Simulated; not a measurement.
Total energies of CH₆AsCl₂Ga (`[CH3][Ga-]([Cl])([Cl])[AsH3+]`).

Z-matrix (Å, degrees):
```
C
Ga 1 1.954
H 1 1.092 2 109.1
H 1 1.091 2 110.6 3 119.2
H 1 1.091 2 110.6 3 -119.2
Cl 2 2.179 1 120.2 3 -74.4
Cl 2 2.179 1 120.2 3 74.0
As 2 2.653 1 108.6 3 179.8
H 8 1.508 2 122.7 1 63.8
H 8 1.508 2 122.7 1 -63.9
H 8 1.504 2 111.8 1 180.0
```

The species carries charge 0 and has multiplicity 1. Correlated methods include outer-core shells of As, Ga, which these sets cover unevenly. Scalar relativity is left out up to krypton. The structure was optimised at the PBE0-D4/def2-TZVP level. Basis def2-TZVPP, the Gaussian-basis code of the program.

RPA on PBE orbitals: Hartree–Fock energy of these orbitals -5117.89044 Eh, correlation -1.73531 Eh (frozen core).

```json
{"functional": "LDA (SPW92)", "energy without D4 (Eh)": "-5113.30927", "D4 term (kJ/mol)": "–"}
{"functional": "PBE", "energy without D4 (Eh)": "-5121.93708", "D4 term (kJ/mol)": "-33.5"}
{"functional": "revPBE", "energy without D4 (Eh)": "-5122.50280", "D4 term (kJ/mol)": "-78.9"}
{"functional": "BLYP", "energy without D4 (Eh)": "-5123.07916", "D4 term (kJ/mol)": "-69.4"}
{"functional": "r2SCAN", "energy without D4 (Eh)": "-5122.90748", "D4 term (kJ/mol)": "-8.3"}
{"functional": "B97M-V", "energy without D4 (Eh)": "-5121.99495", "D4 term (kJ/mol)": "–"}
{"functional": "PBE0", "energy without D4 (Eh)": "-5122.13103", "D4 term (kJ/mol)": "-29.2"}
{"functional": "B3LYP", "energy without D4 (Eh)": "-5123.13614", "D4 term (kJ/mol)": "-54.4"}
{"functional": "r2SCANh", "energy without D4 (Eh)": "-5122.88764", "D4 term (kJ/mol)": "-9.1"}
{"functional": "r2SCAN0", "energy without D4 (Eh)": "-5122.85993", "D4 term (kJ/mol)": "-10.1"}
{"functional": "HSE06 (plane-wave form)", "energy without D4 (Eh)": "-5122.11392", "D4 term (kJ/mol)": "-27.9"}
{"functional": "BHLYP", "energy without D4 (Eh)": "-5122.94009", "D4 term (kJ/mol)": "-49.4"}
{"functional": "CAM-B3LYP", "energy without D4 (Eh)": "-5123.25137", "D4 term (kJ/mol)": "-30.8"}
{"functional": "LC-ωPBE", "energy without D4 (Eh)": "-5122.18944", "D4 term (kJ/mol)": "–"}
{"functional": "ωB97X-V", "energy without D4 (Eh)": "-5122.48274", "D4 term (kJ/mol)": "–"}
{"functional": "ωB97M-V", "energy without D4 (Eh)": "-5122.70034", "D4 term (kJ/mol)": "–"}
{"functional": "B2PLYP", "energy without D4 (Eh)": "-5121.97079", "D4 term (kJ/mol)": "–"}
{"functional": "PBE-QIDH", "energy without D4 (Eh)": "-5121.30755", "D4 term (kJ/mol)": "–"}
```

B3LYP takes the VWN-RPA correlation (the form of Gaussian; ORCA's B3LYP/G). HSE06 is the plane-wave form, built on full-range PBE exchange. The double hybrids freeze the cores in their second-order part.

LC-ωPBE has ω = 0.4 bohr⁻¹.

Wall-clock times of runs on this molecule (11 atoms): LC-wPBE/def2-TZVPP single point, 4.4 s; PBE0-D4/def2-TZVPP single point, 7 s; B97M-V/def2-TZVPP single point, 13 s; wB97M-V/def2-TZVPP single point, 22 s; PBE0-D4/def2-TZVP relaxation, 3.8 min; PBE0-D4/def2-TZVP vibrational analysis, 5.6 min. They ran on 4 threads of Arm Neoverse V2. The hosts were shared with other jobs. The program was a development build.
